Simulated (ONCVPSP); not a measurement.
**Transferability test, ONCV potential for Ni**

```
Element                 : Ni
Generator               : ONCVPSP 4.0.1
Type                    : optimised norm-conserving Vanderbilt (ONCV)
Functional              : PW91
Relativity              : scalar-relativistic
Frozen core             : [Ne]
Valence charge          : 18
Reference configuration : 3s2 3p6 3d8 4s1.75 4p0.25
Partial waves           : 3s+4s: rc 1.00 bohr, ncon 3, nbas 7, qcut 11.9 1/bohr, 2 projectors; 3p+4p: rc 1.10 bohr, ncon 5, nbas 10, qcut 15.2 1/bohr, 2 projectors; 3d: rc 0.80 bohr, ncon 4, nbas 8, qcut 13.1 1/bohr, 2 projectors, debl 1.1 Ha
Local potential         : polynomial inside 0.70 bohr (lpopt 3, dvloc0 -1 Ha)
Core correction         : Teter function, fcfact 5.75, rcfact 1.4
```

Energies are relative to the spin-unpolarised reference configuration 3s2 3p6 3d8 4s1.75 4p0.25; without spin polarisation the order of configurations can differ from experiment. Not all tests gave a result: 1 of 4 tests not solved or not reliable.

```json
{"valence configuration": "3s2 3p6 3d8 4s2 4p0", "charge": "0", "ΔE all-electron (eV)": "-1.117", "error AE − PS (meV)": "+0.1"}
{"valence configuration": "3s2 3p6 3d8 4s1 4p0", "charge": "+1", "ΔE all-electron (eV)": "8.275", "error AE − PS (meV)": "-0.3"}
{"valence configuration": "3s2 3p6 3d8.5 4s1.5 4p0", "charge": "0", "ΔE all-electron (eV)": "-2.309", "error AE − PS (meV)": "-0.1"}
```

Levels in the configuration 3s2 3p6 3d8.5 4s1.5 4p0:

```json
{"level": "3s", "all-electron (eV)": "-108.339", "pseudo (eV)": "-108.330"}
{"level": "3p", "all-electron (eV)": "-68.791", "pseudo (eV)": "-68.783"}
{"level": "3d", "all-electron (eV)": "-6.662", "pseudo (eV)": "-6.662"}
{"level": "4s", "all-electron (eV)": "-5.097", "pseudo (eV)": "-5.096"}
```

The ONCVPSP run behind this took 4.7 s of wall time on one thread (processor not recorded).
